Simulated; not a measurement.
Species: Ra+. Configuration: [Rn] 7s1 (the NIST ground configuration). Calculated with a radial shooting solver on a logarithmic mesh with Libxc functionals: Dirac Kohn-Sham, BP86, spin-unpolarised, spherical densities, finite nucleus; Fermi nuclear charge, rms radius 5.7211 fm.

Spin-orbit splittings of the eigenvalues, e(l+1/2) - e(l-1/2), with zeta = 2 splitting/(2l+1) and mean radii in bohr:

\begin{tabular}{lrrrrr}
shell & occ. & splitting (eV) & zeta (eV) & <r> j=l-1/2 & <r> j=l+1/2 \\ \hline
2p & 6 & 3076 & 2051 & 0.04920 & 0.05889 \\
3p & 6 & 700.1 & 466.7 & 0.1480 & 0.1655 \\
3d & 10 & 145.2 & 58.07 & 0.1431 & 0.1484 \\
4p & 6 & 178.2 & 118.8 & 0.3429 & 0.3786 \\
4d & 10 & 33.11 & 13.24 & 0.3779 & 0.3888 \\
4f & 14 & 8.231 & 2.352 & 0.3850 & 0.3907 \\
5p & 6 & 39.11 & 26.07 & 0.7680 & 0.8493 \\
5d & 10 & 5.550 & 2.220 & 0.9791 & 1.010 \\
6p & 6 & 5.679 & 3.786 & 1.910 & 2.161 \\
6d & 0 & 0.3326 & 0.1330 & 3.490 & 3.633 \\
7p & 0 & 0.6810 & 0.4540 & 5.202 & 5.735 \\
\end{tabular}

The run behind this took 0.11 s of wall time on one thread (processor not recorded).
